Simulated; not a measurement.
Two members of one family (Series CuX(PH3)), computed with an electronic-structure code in the gas phase. Binding counts from free atoms in the multiplicity of their measured ground term, without zero-point energy. Names give formal oxidation states. A dash marks a value that wasn't run or was left out as unsound. The structures are stationary points that may keep the symmetry of their start.

First: Cu(PH3)(OMe) (singlet, charge 0, PBE0-D4/def2-SVP geometry).

```xyz
10

Cu   -0.4854    0.2340    0.0824
P    -1.4620    1.3102   -1.4978
H    -0.7402    2.3132   -2.1968
H    -2.6331    2.0685   -1.2310
H    -1.9467    0.6055   -2.6324
O     0.2678   -0.6407    1.4395
C     1.4638   -1.3082    1.4852
H     1.5362   -2.1731    0.7833
H     1.6434   -1.7351    2.4979
H     2.3563   -0.6741    1.2697
```

```json
{"level": "PBE-D4/def2-SVP", "HOMO (eV)": "-4.01", "LUMO (eV)": "-1.06", "gap (eV)": "2.95", "vertical IE (eV)": "–", "vertical triplet (eV)": "–", "binding per atom (eV)": "3.31"}
{"level": "PBE-D4/def2-TZVP", "HOMO (eV)": "-4.47", "LUMO (eV)": "-1.55", "gap (eV)": "2.92", "vertical IE (eV)": "7.69", "vertical triplet (eV)": "3.93", "binding per atom (eV)": "3.27"}
{"level": "r2SCAN-D4/def2-TZVP", "HOMO (eV)": "-4.65", "LUMO (eV)": "-1.34", "gap (eV)": "3.31", "vertical IE (eV)": "7.64", "vertical triplet (eV)": "3.89", "binding per atom (eV)": "3.23"}
{"level": "PBE0-D4/def2-SVP", "HOMO (eV)": "-5.29", "LUMO (eV)": "-0.24", "gap (eV)": "5.05", "vertical IE (eV)": "–", "vertical triplet (eV)": "–", "binding per atom (eV)": "3.20"}
{"level": "ωB97M-V/def2-TZVP", "HOMO (eV)": "-8.06", "LUMO (eV)": "1.00", "gap (eV)": "9.06", "vertical IE (eV)": "–", "vertical triplet (eV)": "–", "binding per atom (eV)": "3.21"}
```

Metal–donor distances: 1 × P 2.15 Å, 1 × O 1.78 Å.

Second: Cu(PH3)(SMe) (singlet, charge 0, PBE0-D4/def2-SVP geometry).

```xyz
10

Cu    0.670    0.356    0.266
P     1.264   -0.811    2.024
H     0.377   -0.942    3.125
H     2.413   -0.409    2.753
H     1.595   -2.185    1.887
S     0.153    1.546   -1.449
C    -1.371    0.729   -2.041
H    -1.201   -0.320   -2.330
H    -1.715    1.270   -2.937
H    -2.183    0.764   -1.299
```

**Question.** What does the change do? Estimate second minus first.

**Answer.** 
```tsv
level	Δ HOMO (eV)	Δ LUMO (eV)	Δ gap (eV)	Δ vertical IE (eV)	Δ vertical triplet (eV)	Δ binding per atom (eV)
PBE-D4/def2-SVP	0.09	-0.17	-0.26	–	–	-0.12
PBE-D4/def2-TZVP	0.17	-0.16	-0.33	-0.40	-0.49	-0.11
r2SCAN-D4/def2-TZVP	0.19	-0.17	-0.35	-0.39	-0.41	-0.09
PBE0-D4/def2-SVP	0.35	-0.16	-0.50	–	–	-0.09
ωB97M-V/def2-TZVP	0.65	-0.06	-0.71	–	–	-0.08
```

Metal–donor distances: 1 × P 2.19 Å, 1 × S 2.15 Å.

Wall time of the runs with 10 atoms in the input: PBE-D4/def2-SVP single point (2 runs), 0.9 to 1.9 s each; PBE0-D4/def2-SVP single point (2 runs), 1.3 to 3.1 s each; PBE-D4/def2-TZVP single point (6 runs), 2 to 18 s each; PBE0-D4/def2-TZVP single point (2 runs), 2.5 to 6 s each; wB97M-V/def2-TZVP single point (2 runs), 8 to 15 s each; r2SCAN-D4/def2-TZVP single point (6 runs), 3.5 to 58 s each; PBE0-D4/def2-SVP relaxation (2 runs), 7 to 25 s each. They ran on 4 threads of AMD EPYC 7571 or Arm Neoverse V2. Launch command: `dft run in.yaml --threads 4 --pin off --events-out ev --progress --plain --max-ram 3916MiB`. Each time covers all that its run computed. The hosts were shared, so the times are rough. The program was a development build.
